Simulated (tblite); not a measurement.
Run record: tight-binding relaxation, `CCO[B@-](C)([PH3+])B(C)C`.

Computed with GFN2-xTB geometry optimisation, gas phase (tblite 0.8.0). Start geometry: from a force field or distance geometry. The command runs a driver script over a list of jobs; the input below is this job's line of settings and its coordinates in Å.

Command:
```bash
OMP_NUM_THREADS=1 python probes_run.py task.json out
```

Input:
```
{"job": {"kind": "relax", "xc": "GFN2-xTB", "basis": "xTB"}, "charge": 0, "multiplicity": 1}
C      3.011100     1.299900     0.246400
C      1.823900     0.427400     0.638100
O      1.284400    -0.164700    -0.512500
B     -0.080400    -0.756800    -0.300400
C     -0.084000    -1.819500     0.946600
P     -0.536300    -1.731100    -1.865900
B     -1.253400     0.452600    -0.107900
C     -2.243000     0.455800     1.144800
C     -1.347200     1.626000    -1.169900
H      3.767100     0.695200    -0.272600
H      2.651800     2.111700    -0.429400
H      3.454200     1.754500     1.153900
H      1.093200     1.063200     1.204800
H      2.214800    -0.369600     1.326500
H      0.761600    -2.517100     0.829400
H      0.013300    -1.293700     1.925100
H     -1.029200    -2.393800     0.952100
H     -1.870500    -2.167200    -1.785100
H      0.313100    -2.846900    -1.976900
H     -0.364000    -0.903900    -2.986100
H     -1.673000     0.537200     2.087400
H     -2.841300    -0.485100     1.147100
H     -2.938000     1.321500     1.086200
H     -1.200800     2.594000    -0.660200
H     -0.581000     1.514900    -1.958000
H     -2.367300     1.618200    -1.633700
```

Output:
```
step      E/eV     max force
  0    -771.71945    1.155
  1    -771.87864    0.957
  2    -772.08008    0.710
  3    -772.13630    0.615
  4    -772.20961    0.453
  5    -772.23729    0.461
  6    -772.26906    0.325
  7    -772.28633    0.257
  8    -772.30472    0.260
  9    -772.32000    0.256
... (114 lines left out)
124    -772.75213    0.023
125    -772.75224    0.018
126    -772.75236    0.021
127    -772.75246    0.033
128    -772.75253    0.027
129    -772.75260    0.020
130    -772.75267    0.017
131    -772.75272    0.014
132    -772.75275    0.012
133    -772.75278    0.010
```

«max force» is the largest atomic force in eV/Å.

From which step on does the largest force stay under 0.1 eV/Å, and how much energy is left to gain from there?

From step 60 (0.079 eV/Å), 33.8 meV above the end.

Main results: energy lowered by 23.8 kcal/mol over 133 steps; largest atomic force 0.010 eV/Å at the end.

Give the final coordinates.

0.699 Å rms from the input after alignment:
```
atom  x, y, z in Å
C1     2.9533    1.0505   -0.3877
C2     1.8343    0.5505    0.5200
O3     1.1631   -0.5176   -0.0860
B4    -0.2891   -0.8243    0.1471
C5    -0.5270   -2.1377    1.0713
P6     0.0224   -1.4233   -1.7441
B7    -1.3688    0.4969    0.2327
C8    -2.4728    0.6136    1.3567
C9    -1.3396    1.6357   -0.8666
H10    3.6209    0.2302   -0.6411
H11    2.5374    1.4534   -1.3088
H12    3.5228    1.8298    0.1114
H13    1.1333    1.3687    0.7364
H14    2.2601    0.2069    1.4759
H15    0.2313   -2.9030    0.9082
H16   -0.4993   -1.8808    2.1285
H17   -1.4988   -2.5915    0.8830
H18   -0.6405   -2.1317   -2.7758
H19    1.1436   -2.2152   -1.7119
H20    0.5079   -0.4017   -2.5222
H21   -1.9988    0.7350    2.3308
H22   -3.0497   -0.3068    1.4318
H23   -3.1709    1.4388    1.2296
H24   -1.5261    2.6318   -0.4666
H25   -0.4195    1.6760   -1.4510
H26   -2.1505    1.4386   -1.5714
```

Estimate the wall time. Hardware: one thread of an Arm Neoverse V2, shared host with 32 logical CPUs at a one-minute load of 28.

About 1.2 s.
Labels such as C1 count atoms from 1, the log's own numbers from 0.
